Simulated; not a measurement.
Reaction (cleavage of the Si–Si bond): `C[SiH2][SiH2]F` + `BN[SiH3]` → `BN([SiH3])[SiH2]C` + `F[SiH3]`

Program: an electronic-structure code. Geometries: PBE0-D4/def2-TZVP. ΔE: electronic, gas phase. CBS: MP2 limit from def2 TZ/QZ plus the TZ coupled-cluster correction, frozen cores. This one scheme is used for every species. One conformer a species, not always the lowest.

```
            species  CCSD(T)/CBS(def2) energy (Eh)
   `C[SiH2][SiH2]F`                     -720.27653
         `BN[SiH3]`                     -372.22946
`BN([SiH3])[SiH2]C`                     -701.80462
          `F[SiH3]`                     -390.72345
```

Question: Work out ΔE.

Answer: ΔE = (-701.80462) + (-390.72345) − (-720.27653) − (-372.22946) = -0.02208 Eh = -58.0 kJ/mol.

Question: What do rigid-rotor, harmonic-oscillator terms from PBE0-D4/def2-TZVP frequencies (298.15 K, 1 bar) make of the CCSD(T)/CBS value? (An estimate is asked.)

Answer: the program gave: ΔZPE = -5.7 kJ/mol, ΔH = -64.4 kJ/mol, ΔS = -23 J/(mol·K), ΔG = -57.4 kJ/mol. Modes under 50 cm⁻¹ make the entropy rough.

Largest T1 diagnostic among the species: 0.012.

From r2SCAN to r2SCAN0 (25 % exact exchange), in def2-TZVPP and without D4, ΔE moves by −3.3 kJ/mol. Leaving LDA and LC-ωPBE aside and taking each functional with its dispersion term where it has one, the values, not all of them listed here, spread over 26.6 kJ/mol, from BHLYP-D4 to PBE-D4. LDA lies −8.9 kJ/mol from PBE without D4. The D4 term adds −9.0 kJ/mol with B3LYP and −5.0 kJ/mol with PBE0; it sums over pairs of atoms, weighted by their polarisabilities, and B3LYP, whose exchange is more repulsive, gets the larger term.

B3LYP here is the variant with VWN-RPA as its local correlation; programs differ in this.

Wall times of runs on species here (5 to 15 atoms): PBE0-D4/def2-TZVPP single point (4 runs), 0.55 to 3 s each on 2 to 4 threads, plus one NVIDIA H100 GPU for one of the runs; PBE0-D4/def2-TZVP vibrational analysis (4 runs), 7.5 to 95 s each on 2 to 4 threads, plus one NVIDIA H100 GPU for one of the runs. They ran on various AMD EPYC and Arm Neoverse processors (where recorded). Some hosts and some GPUs were shared with other jobs. The program was a development build.
